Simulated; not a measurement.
Reactions of BClGaH$_{3}$ (`Cl[BH][GaH2]`).

Computed with an electronic-structure code on PBE0-D4/def2-TZVP structures; ΔE is electronic, products minus reactants. CCSD(T)/CBS is the MP2 limit (def2-TZVPP, def2-QZVPP) plus CCSD(T) − MP2 in def2-TZVPP, frozen cores. This one scheme is used for every species. Functionals use def2-TZVPP. B3LYP here is the variant with VWN-RPA as its local correlation; programs differ in this. For Ga outer-core shells are correlated without core-valence functions, which leaves a few kJ/mol of doubt a bond. Scalar relativity is left out up to krypton. Each species was taken in one conformer, which may not be the lowest.

```
                                             reaction  PBE-D4 (kcal/mol)  B3LYP-D4 (kcal/mol)  ωB97M-V (kcal/mol)  CCSD(T)/CBS(def2) (kcal/mol)
            `Cl[BH][GaH2]` + H₂ → `[BH2][GaH2]` + HCl               20.1                 18.4                18.3                          18.3
         `Cl[BH][GaH2]` + `OCS` → `SCOBCl` + `[GaH3]`              -37.1                -40.0               -40.2                         -37.7
`Cl[BH][GaH2]` + `NB1CS1` → `[GaH2][NH]B1CS1` + `BCl`              -13.5                -16.5               -16.2                         -17.4
         `Cl[BH][GaH2]` + `CCO` → `CCOBCl` + `[GaH3]`              -36.9                -39.8               -40.3                         -37.9
          `Cl[BH][GaH2]` + CH₃SH → `CSBCl` + `[GaH3]`              -25.4                -25.1               -25.5                         -24.0
        `Cl[BH][GaH2]` + CH₃OH → `C[O][GaH2]` + `BCl`              -17.7                -20.5               -19.9                         -19.6
     `Cl[BH][GaH2]` + `CCNC` → `CCN(C)BCl` + `[GaH3]`              -38.1                -40.0               -40.5                         -38.9
```

Largest T1 diagnostic: 0.015, for `C[O][GaH2]`.

Wall times of runs on species here (2 to 15 atoms): PBE-D4/def2-TZVPP single point (18 runs), 0.1 to 20 s each on 2 to 4 threads, plus one NVIDIA H100 GPU for one of the runs; PBE0-D4/def2-TZVP vibrational analysis (16 runs), 0.15 s to 2.7 min each on 2 to 4 threads, plus one NVIDIA H100 GPU for one of the runs. They ran on various AMD EPYC, Arm Neoverse and Intel Xeon processors (where recorded). Some hosts and some GPUs were shared with other jobs. The program was a development build.
